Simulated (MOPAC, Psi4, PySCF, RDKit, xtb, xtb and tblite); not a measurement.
Two geometries of SMILES C(O)(=O)[SiH2]C=C, relaxed at GFN2-xTB with one dihedral held; other torsions can differ between them too.

Structure A

```
12

C     -2.1968    -1.0880     1.1248
C     -1.4697    -0.4313     0.2328
Si     0.1571    -1.0334    -0.4977
C      1.4204     0.3856    -0.2109
O      2.4473     0.3321     0.4168
O      1.0208     1.5134    -0.8163
H     -3.1244    -0.6988     1.5169
H     -1.8952    -2.0501     1.5058
H     -1.8280     0.5334    -0.1108
H      0.6645    -2.2371     0.1566
H      0.0401    -1.1869    -1.9517
H      1.6590     2.2342    -0.6724
```

Structure B

```
12

C     -1.7451     0.6429     0.9830
C     -1.5184    -0.4748     0.3054
Si     0.1213    -0.9590    -0.4731
C      1.4462     0.3998    -0.1766
O      1.3344     1.4458     0.4123
O      2.6059     0.0343    -0.7399
H     -2.7093     0.8731     1.4116
H     -0.9698     1.3753     1.1351
H     -2.3350    -1.1783     0.1813
H      0.6644    -2.1868     0.1184
H      0.0120    -1.1041    -1.9289
H      3.2923     0.7112    -0.6011
```

**Question.** Which is lower in energy at the level Psi4 with DF-MP2 (frozen core)/cc-pVTZ // GFN2-xTB, and by how much?

**Answer.** B is lower, by 0.39 kcal/mol (dihedral C2–Si3–C4–O5: 120° in A, 0° in B).

E(B) − E(A) in kcal/mol at the other levels, on the same two geometries: GFN2-xTB (xtb and tblite) -0.27; MMFF94 // GFN2-xTB (RDKit) 2.45; PBE/def2-TZVP // GFN2-xTB (Psi4) -0.26; PBE-D3(BJ)/def2-TZVP // GFN2-xTB (Psi4) -0.45; M06-2X/def2-TZVP // GFN2-xTB (Psi4) -0.48; HF/cc-pVTZ // GFN2-xTB (Psi4) 0.06; UFF // GFN2-xTB (RDKit) 2.19; AM1, restricted, heats of formation // GFN2-xTB (MOPAC) -1.08; PM6, restricted, heats of formation // GFN2-xTB (MOPAC) -0.96; GFN1-xTB // GFN2-xTB (xtb) -0.85; restricted B3LYP/6-31G*, spherical d, density fitting // GFN2-xTB (PySCF) -0.69; restricted BP86/6-31G*, spherical d, density fitting // GFN2-xTB (PySCF) -0.65; restricted Hartree-Fock/6-31G*, spherical d, density fitting // GFN2-xTB (PySCF) -0.13; restricted MP2 (frozen core)/6-31G*, spherical d // GFN2-xTB (PySCF) -0.56.
